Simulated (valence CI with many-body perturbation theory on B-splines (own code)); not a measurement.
**E1 transitions of Rn79+**

Calculated by valence CI with perturbative core correlation (CI+MBPT): five valence electrons over a frozen Dirac-Fock core [He], radial functions for each j: 9 s, 9 p, 8 d, 6 f, 3 g, 1 h, with the one-electron correlation potential Σ1, the two-electron term Σ2, the three-electron term Σ3, Breit, model QED; selected CI, second order for the rest (own B-spline code, finite nucleus).

The last digits are not significant, and no measured levels were compared; by estimate large intervals hold to a few tenths of a per cent, small ones and those within an open d or f shell to about a per cent. Among the levels kept, up to 1200 cm⁻¹ of a level comes from second order outside the variational space, and about a tenth of that is noise between levels of different J, which matters for small intervals.

Lines 1 to 50 of 257 in falling wavelength, among levels below 132790 × 10³ cm⁻¹, chosen from the strongest by gf and those to the six lowest levels. Wavelengths and rates use the calculated energies. Electric multipoles are in the length gauge, E1 and E2 with the static RPA response of the core. Weak lines are less certain than strong ones. Lines between different terms over intervals too small for the method are left out, as are lines whose strength nearly cancels. The highest levels of a list are the least certain.

Levels are named by their leading jj configuration (3d3/2^4 stands for four electrons in 3d with j = 3/2), which in mixed levels can hold well under half, so a name can repeat and another be missing. Letters in brackets count levels of one name in rising energy.

| λ vac (nm) | Upper | Lower | A (s⁻¹) | S (a.u.) with core polarisation | S without |
| --- | --- | --- | --- | --- | --- |
| 8.482 | (2s 2p1/2^2 2p3/2 3p1/2) J=5/2 | (2s 2p1/2^2 2p3/2 3s) J=5/2 | 1.03e+10 | 1.86e-02 | 1.86e-02 |
| 8.456 | (2s 2p1/2^2 2p3/2 3p1/2) J=3/2 [a] | (2s 2p1/2^2 2p3/2 3s) J=5/2 | 1.68e+10 | 2.01e-02 | 2.01e-02 |
| 6.549 | (2s^2 2p1/2 2p3/2 3p1/2) J=3/2 [b] | (2s^2 2p1/2 2p3/2 3s) J=5/2 | 2.78e+10 | 1.54e-02 | 1.54e-02 |
| 4.129 | (2s^2 2p1/2 2p3/2 3d5/2) J=3/2 [a] | (2s^2 2p1/2 2p3/2 3p3/2) J=3/2 [b] | 5.80e+10 | 8.05e-03 | 8.05e-03 |
| 4.122 | (2s^2 2p1/2 2p3/2 3d5/2) J=3/2 [b] | (2s^2 2p1/2 2p3/2 3p3/2) J=1/2 [b] | 7.49e+10 | 1.04e-02 | 1.04e-02 |
| 3.992 | (2s 2p1/2^2 2p3/2 3d5/2) J=5/2 | (2s 2p1/2^2 2p3/2 3p3/2) J=5/2 [a] | 7.16e+10 | 1.35e-02 | 1.35e-02 |
| 3.988 | (2s^2 2p1/2 2p3/2 3d5/2) J=5/2 [b] | (2s^2 2p1/2 2p3/2 3p3/2) J=5/2 [b] | 4.29e+10 | 8.06e-03 | 8.06e-03 |
| 3.944 | (2s 2p1/2^2 2p3/2 3d5/2) J=9/2 | (2s 2p1/2^2 2p3/2 3p3/2) J=7/2 | 2.08e+11 | 6.29e-02 | 6.29e-02 |
| 3.917 | (2s 2p1/2^2 2p3/2 3d5/2) J=7/2 | (2s 2p1/2^2 2p3/2 3p3/2) J=5/2 [a] | 1.70e+11 | 4.05e-02 | 4.05e-02 |
| 3.878 | (2s^2 2p1/2 2p3/2 3d5/2) J=7/2 [b] | (2s^2 2p1/2 2p3/2 3p3/2) J=5/2 [b] | 1.57e+11 | 3.61e-02 | 3.61e-02 |
| 3.878 | (2s^2 2p1/2 2p3/2 3d5/2) J=5/2 [b] | (2s^2 2p1/2 2p3/2 3p3/2) J=3/2 [b] | 1.06e+11 | 1.82e-02 | 1.82e-02 |
| 3.866 | (2s^2 2p1/2 2p3/2 3d5/2) J=7/2 [a] | (2s^2 2p1/2 2p3/2 3p3/2) J=5/2 [a] | 1.74e+11 | 3.98e-02 | 3.98e-02 |
| 3.835 | (2s 2p1/2^2 2p3/2 3d5/2) J=3/2 | (2s 2p1/2^2 2p3/2 3p3/2) J=1/2 [a] | 7.33e+10 | 8.16e-03 | 8.16e-03 |
| 3.821 | (2s^2 2p1/2^2 3d5/2) J=5/2 | (2s^2 2p1/2^2 3p3/2) J=3/2 | 2.17e+11 | 3.58e-02 | 3.58e-02 |
| 3.805 | (2s^2 2p1/2 2p3/2 3d5/2) J=9/2 | (2s^2 2p1/2 2p3/2 3p3/2) J=7/2 | 2.17e+11 | 5.90e-02 | 5.90e-02 |
| 3.728 | (2s 2p1/2^2 2p3/2 3d5/2) J=5/2 | (2s 2p1/2^2 2p3/2 3p3/2) J=3/2 [a] | 1.41e+11 | 2.16e-02 | 2.16e-02 |
| 3.692 | (2s^2 2p1/2 2p3/2 3d5/2) J=5/2 [a] | (2s^2 2p1/2 2p3/2 3p3/2) J=3/2 [a] | 1.55e+11 | 2.31e-02 | 2.31e-02 |
| 3.667 | (2s^2 2p1/2 2p3/2 3d5/2) J=3/2 [a] | (2s^2 2p1/2 2p3/2 3p3/2) J=1/2 [a] | 1.30e+11 | 1.26e-02 | 1.26e-02 |
| 3.540 | (2s 2p1/2^2 2p3/2 3d5/2) J=7/2 | (2s 2p1/2^2 2p3/2 3p3/2) J=7/2 | 5.49e+10 | 9.61e-03 | 9.61e-03 |
| 3.539 | (2s 2p1/2^2 2p3/2 3d5/2) J=3/2 | (2s 2p1/2^2 2p3/2 3p3/2) J=3/2 [a] | 1.40e+11 | 1.22e-02 | 1.22e-02 |
| 3.484 | (2s^2 2p1/2 2p3/2 3d5/2) J=7/2 [b] | (2s^2 2p1/2 2p3/2 3p3/2) J=7/2 | 4.15e+10 | 6.94e-03 | 6.94e-03 |
| 3.334 | (2s^2 2p1/2 2p3/2 3d5/2) J=3/2 [b] | (2s^2 2p1/2 2p3/2 3p3/2) J=3/2 [a] | 1.08e+11 | 7.88e-03 | 7.87e-03 |
| 3.104 | (2s 2p1/2^2 2p3/2 3p3/2) J=7/2 | (2s^2 2p1/2 2p3/2 3p3/2) J=5/2 [a] | 9.09e+10 | 1.07e-02 | 1.07e-02 |
| 2.940 | (2s 2p1/2^2 2p3/2^2) J=5/2 | (2s^2 2p1/2 2p3/2^2) J=5/2 | 3.07e+10 | 2.31e-03 | 2.31e-03 |
| 2.792 | (2s 2p1/2^2 2p3/2^2) J=5/2 | (2s^2 2p1/2 2p3/2^2) J=3/2 | 4.36e+10 | 2.81e-03 | 2.82e-03 |
| 2.556 | (2s 2p1/2^2 2p3/2^2) J=1/2 | (2s^2 2p1/2 2p3/2^2) J=1/2 | 1.03e+11 | 1.70e-03 | 1.70e-03 |
| 2.234 | (2s 2p1/2^2 2p3/2^2) J=3/2 | (2s^2 2p1/2 2p3/2^2) J=5/2 | 1.21e+11 | 2.66e-03 | 2.67e-03 |
| 2.148 | (2s 2p1/2^2 2p3/2^2) J=3/2 | (2s^2 2p1/2 2p3/2^2) J=3/2 | 3.61e+10 | 7.07e-04 | 7.08e-04 |
| 2.129 | (2p1/2^2 2p3/2^3) J=3/2 | (2s 2p1/2 2p3/2^3) J=5/2 | 2.19e+11 | 4.18e-03 | 4.18e-03 |
| 1.407 | (2s 2p1/2^2 2p3/2 3p3/2) J=5/2 [a] | (2s 2p1/2^2 2p3/2 3s) J=3/2 [b] | 3.66e+11 | 3.02e-03 | 3.02e-03 |
| 1.378 | (2s^2 2p1/2 2p3/2 3d5/2) J=7/2 [a] | (2s 2p1/2^2 2p3/2 3s) J=5/2 | 2.44e+11 | 2.52e-03 | 2.52e-03 |
| 1.340 | (2s^2 2p1/2 2p3/2 3d3/2) J=5/2 [b] | (2s^2 2p1/2 2p3/2 3p1/2) J=3/2 [b] | 2.43e+12 | 1.73e-02 | 1.73e-02 |
| 1.332 | (2s^2 2p1/2 2p3/2 3d3/2) J=3/2 [b] | (2s^2 2p1/2 2p3/2 3p1/2) J=3/2 [b] | 2.62e+12 | 1.22e-02 | 1.22e-02 |
| 1.314 | (2s^2 2p1/2 2p3/2 3d3/2) J=1/2 [b] | (2s^2 2p1/2 2p3/2 3p1/2) J=3/2 [b] | 3.22e+12 | 7.22e-03 | 7.22e-03 |
| 1.307 | (2s^2 2p1/2 2p3/2 3d3/2) J=5/2 [a] | (2s^2 2p1/2 2p3/2 3p1/2) J=5/2 | 8.74e+11 | 5.78e-03 | 5.78e-03 |
| 1.304 | (2s^2 2p1/2 2p3/2 3p3/2) J=1/2 [a] | (2s^2 2p1/2 2p3/2 3s) J=3/2 [b] | 1.37e+12 | 3.01e-03 | 3.01e-03 |
| 1.303 | (2s 2p1/2^2 2p3/2 3d3/2) J=5/2 [a] | (2s 2p1/2^2 2p3/2 3p1/2) J=3/2 [a] | 2.04e+12 | 1.34e-02 | 1.34e-02 |
| 1.302 | (2s 2p1/2^2 2p3/2 3d3/2) J=5/2 [a] | (2s 2p1/2^2 2p3/2 3p1/2) J=5/2 | 2.34e+12 | 1.53e-02 | 1.53e-02 |
| 1.300 | (2s 2p1/2^2 2p3/2 3p3/2) J=3/2 [a] | (2s 2p1/2^2 2p3/2 3s) J=3/2 [a] | 4.69e+12 | 2.03e-02 | 2.03e-02 |
| 1.300 | (2s 2p1/2^2 2p3/2 3d3/2) J=3/2 [b] | (2s 2p1/2^2 2p3/2 3p1/2) J=3/2 [b] | 1.86e+12 | 8.05e-03 | 8.05e-03 |
| 1.298 | (2s 2p1/2^2 2p3/2 3d3/2) J=3/2 [b] | (2s 2p1/2^2 2p3/2 3p1/2) J=1/2 | 2.39e+12 | 1.03e-02 | 1.03e-02 |
| 1.297 | (2s^2 2p1/2 2p3/2 3p3/2) J=3/2 [a] | (2s^2 2p1/2 2p3/2 3s) J=3/2 [b] | 3.07e+12 | 1.32e-02 | 1.32e-02 |
| 1.294 | (2s 2p1/2^2 2p3/2 3d3/2) J=5/2 [b] | (2s 2p1/2^2 2p3/2 3p1/2) J=3/2 [b] | 4.48e+12 | 2.88e-02 | 2.88e-02 |
| 1.293 | (2s 2p1/2^2 2p3/2 3d3/2) J=3/2 [a] | (2s 2p1/2^2 2p3/2 3p1/2) J=3/2 [a] | 3.57e+12 | 1.52e-02 | 1.52e-02 |
| 1.292 | (2s^2 2p1/2^2 3d3/2) J=3/2 | (2s^2 2p1/2^2 3p1/2) J=1/2 | 4.45e+12 | 1.90e-02 | 1.90e-02 |
| 1.292 | (2s 2p1/2^2 2p3/2 3d3/2) J=3/2 [a] | (2s 2p1/2^2 2p3/2 3p1/2) J=5/2 | 9.51e+11 | 4.05e-03 | 4.05e-03 |
| 1.291 | (2s^2 2p1/2 2p3/2 3d3/2) J=3/2 [a] | (2s^2 2p1/2 2p3/2 3p1/2) J=3/2 [a] | 1.73e+12 | 7.36e-03 | 7.37e-03 |
| 1.291 | (2s^2 2p1/2 2p3/2 3d3/2) J=5/2 [a] | (2s^2 2p1/2 2p3/2 3p1/2) J=3/2 [a] | 3.52e+12 | 2.24e-02 | 2.24e-02 |
| 1.288 | (2s 2p1/2^2 2p3/2 3d3/2) J=7/2 | (2s 2p1/2^2 2p3/2 3p1/2) J=5/2 | 4.42e+12 | 3.73e-02 | 3.73e-02 |
| 1.287 | (2s 2p1/2^2 2p3/2 3p3/2) J=5/2 [b] | (2s 2p1/2^2 2p3/2 3s) J=3/2 [b] | 5.93e+12 | 3.75e-02 | 3.75e-02 |

The calculation behind this took 2.5 min on one thread of Arm Neoverse V2. The host was shared with other jobs.
